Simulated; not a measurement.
Values are calculated unless marked as measured or tabulated.
Np I, 93 electrons, occupied as [Rn] 5f4 6d1 7s2 (the NIST ground configuration). Level of theory: Dirac Kohn-Sham, PBEsol, spin-unpolarised, spherical densities, finite nucleus; open shells fill j = l - 1/2 first; Fermi nuclear charge, rms radius 5.7436 fm (a radial shooting solver on a logarithmic mesh with Libxc functionals).

Radial electron density D(r) = 4 pi r^2 rho(r):

```
   r/bohr * D(r) (the largest magnitude, 176, reaches the edge; | marks zero)
0.0007405 |    *
  0.00102 |       *
 0.001404 |           *
 0.001934 |                *
 0.002663 |                       *
 0.003668 |                              *
 0.005051 |                                      *
 0.006956 |                                           *
 0.009579 |                                            *
  0.01319 |                                         *
  0.01817 |                                       *
  0.02502 |                                           *
  0.03445 |                                                     *
  0.04744 |                                                      *
  0.06534 |                                              *
   0.0907 |                                                *
   0.1249 |                                                     *
    0.172 |                                     *
   0.2369 |                                   *
   0.3262 |                                    *
   0.4492 |                  *
   0.6186 |            *
    0.852 |        *
    1.173 |    *
    1.616 |  *
    2.225 |*
    3.064 *
     4.22 *
    5.811 *
    8.003 *
    11.02 *
```

D(r) has 4 maxima, at r = 0.00863, 0.0414, 0.116, 0.287 bohr, and minima at 0.0177, 0.0731, 0.205 bohr, inside which lie 2.07, 10.89, 30.17 electrons.

Cost: the calculation behind this took 0.28 s of wall time on one thread (processor not recorded).
